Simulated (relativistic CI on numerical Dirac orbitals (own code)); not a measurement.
## Lr21+: q coefficients and field-shift factors

Calculated at this level of theory: Dirac-Coulomb-Breit CI, orbitals from a KLI potential per configuration, derivatives by finite differences, unscaled Slater integrals, QED left out (own radial code, finite nucleus).

Configurations in the expansion (outside the closed core [Xe] 4f14 5d10): 5f²6s², 5f⁴, 5f³6s, 5f²6s6p, 5f6s²6p, 5f6s6p², 6s²6p², 6s6p³, 5f²6p², 5f6p³. Double excitations out of closed p, d and f shells are left out; levels of such configurations are missing from the list, as are those of other unlisted configurations, and high levels can miss mixing partners.

With x = (α/α₀)² − 1 an excitation energy changes as ω = ω₀ + qx; K = 2q/ω₀ is the relative enhancement. Terms are leading LS components, so labels can repeat. The field-shift factor is F = δν/δ⟨r²⟩ for the transition from the lowest level.

Lowest level 5f²6s² ³H4.

```
     Level  ω₀ (cm⁻¹)  q (cm⁻¹)  F (GHz/fm²)
5f²6s² ³F2    13085.2     -1582         4.92
5f²6s² ³H5    30943.1     27100         14.7
5f²6s² ¹G4    38169.9     22890         19.1
5f²6s² ³F3    39034.4     25660         16.5
5f²6s² ³P0    50136.1     672.2         6.31
5f²6s² ³H6    52301.1     36530         20.8
5f²6s² ³P2    59704.9     24690           17
5f²6s² ³P1    69352.5     26350         16.2
5f²6s² ³F4    72698.3     53060         31.5
5f²6s² ¹I6    78559.4     43400           26
5f²6s² ³P2    95704.0     48410         34.9
5f³6s ⁵I°4   106830.9    765200        -3590
5f³6s ⁵I°5   116782.7    771700        -3600
5f³6s ⁵F°1   132325.0    761500        -3590
5f³6s ⁵F°2   136580.1    761400        -3590
5f³6s ⁵I°6   137210.2    792900        -3580
5f²6s² ¹S0   138482.5     41830         32.8
5f³6s ⁵I°5   144387.5    789700        -3610
5f³6s ⁵G°2   145367.1    764800        -3580
5f³6s ⁵F°3   150052.8    774300        -3590
5f³6s ⁵I°7   152763.0    801600        -3570
5f³6s ³G°4   152950.3    786500        -3590
5f³6s ⁵S°2   154193.3    782500        -3570
```

At this charge transitions that keep the count of f electrons are usually good to a few per cent. Terms inside the open d or f shell come out 10 to 20 % too wide with unscaled integrals. Levels that differ in their count of f electrons can be misplaced by several ten thousand cm⁻¹, since the correlation energy of f electrons is missing or only estimated; rates across such gaps can be off by orders of magnitude.

**Question.** Which transition from the lowest level has the largest |K|?

**Answer.** 5f³6s ⁵I°4 at 106830.9 cm⁻¹, K = 14.3.
